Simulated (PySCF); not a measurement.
A side-by-side comparison of computed properties.

First species: C5H9FSi2.
Numbering: `[CH:1]#[C:2][C@@H:3]1[CH2:4][CH2:5][SiH2:6][Si@H:7]1[F:8]` (hydrogens: H9 on C1; H10 on C3; H11, H12 on C4; H13, H14 on C5; H15, H16 on Si6; H17 on Si7)

Second species: C₆H₇ClO₂.
Structure used (GFN2-xTB), in Å, numbered top down from 1:
```
atom  x, y, z in Å
O1    -2.147   -0.627    1.980
C2    -1.404   -0.303    1.097
C3    -1.820    0.306   -0.225
C4    -0.553    0.586   -0.993
O5    -0.476    0.914   -2.143
C6     0.636    0.384   -0.053
C7     1.817   -0.226   -0.792
Cl8    3.251   -0.302    0.270
C9     0.103   -0.447    1.111
H10   -2.484   -0.361   -0.780
H11   -2.382    1.229   -0.063
H12    0.924    1.382    0.298
H13    2.081    0.381   -1.658
H14    1.599   -1.245   -1.112
H15    0.335   -1.506    0.972
H16    0.512   -0.157    2.079
```

Levels: CAM-B3LYP/def2-SVPD for HOMO energy, LUMO energy, HOMO–LUMO gap and static isotropic polarisability; TDDFT CAM-B3LYP/def2-SVPD for lowest singlet excitation; TDA CAM-B3LYP/def2-SVPD for lowest triplet excitation (Tamm–Dancoff). Geometries: GFN2-xTB. Each species is one conformer at its optimised geometry, gas phase, non-relativistic unless stated; the electronic structure was computed with PySCF and density fitting.

Task: Which of the two has the higher T1 energy, and by how much?

Result: The first: 5.10 eV against 3.63 eV, a difference of 1.47 eV.

Task: Which of the two has the higher HOMO–LUMO gap, and by how much?

Result: The first: 8.92 eV against 8.44 eV, a difference of 0.48 eV.

Task: Which has the higher HOMO energy?

Result: The first: -8.63 eV against -9.02 eV, a difference of 0.39 eV.

Task: Which has the higher LUMO energy?

Result: The first: 0.29 eV against -0.58 eV, a difference of 0.87 eV.

Task: Which of the two has the higher static isotropic polarisability, and by how much?

Result: The first: 105.3 au against 85.0 au, a difference of 20.3 au.

Task: Which has the higher S1 energy?

Result: The first: 5.68 eV against 4.10 eV, a difference of 1.58 eV.

On the first: The 8 singlets span 5.68 to 7.32 eV, and their oscillator strengths add up to 0.19. The principal polarisabilities are 94.5, 100.8 and 120.7 au; their mean is the isotropic value.

On the second: No computed singlet falls in the visible range (750 to 380 nm, 1.65 to 3.26 eV); S1 lies 0.84 eV above its blue end. The principal polarisabilities are 64.4, 89.7 and 100.8 au; their mean is the isotropic value.

Of two timed runs behind this (TDDFT CAM-B3LYP/def2-SVPD; inputs of 16 to 17 atoms), the shorter needed 1.9 min of wall time and the longer 2.9 min, on one thread of Intel Xeon at 2.5 GHz or Intel Xeon at 2.7 GHz. The hosts were shared with other jobs, which can slow a run.
